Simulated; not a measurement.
The numbers below are computed, except where a source is named.
Correlation energies from several functionals, in hartree. Species: H 1s1; Ba [Xe] 6s2; O6+ [He]. Level of theory: non-relativistic Kohn-Sham, PBE, spin-polarised, spherical densities, point nucleus (a radial shooting solver on a logarithmic mesh with Libxc functionals). Every spin shell is full or empty, so the densities are truly spherical. Functionals are evaluated on that one density, not self-consistently.

| functional | H | Ba | O6+ |
|---|---|---|---|
| PW92 | -0.021956 | -5.3562 | -0.18909 |
| PZ | -0.022096 | -5.3572 | -0.18873 |
| Wigner | 0 | -2.9696 | -0.10849 |
| Chachiyo | -0.021983 | -5.2879 | -0.18632 |
| LYP | 0 | -2.8321 | -0.050403 |
| P86 | -0.0023858 | -3.4225 | -0.070415 |
| SCAN | 0 | -3.0165 | -0.043569 |
| Tao-Mo | 0 | -2.9105 | -0.032937 |

Cost: 3 timed runs behind this needed 0.11 to 0.37 s of wall time each, on one thread (processor not recorded).
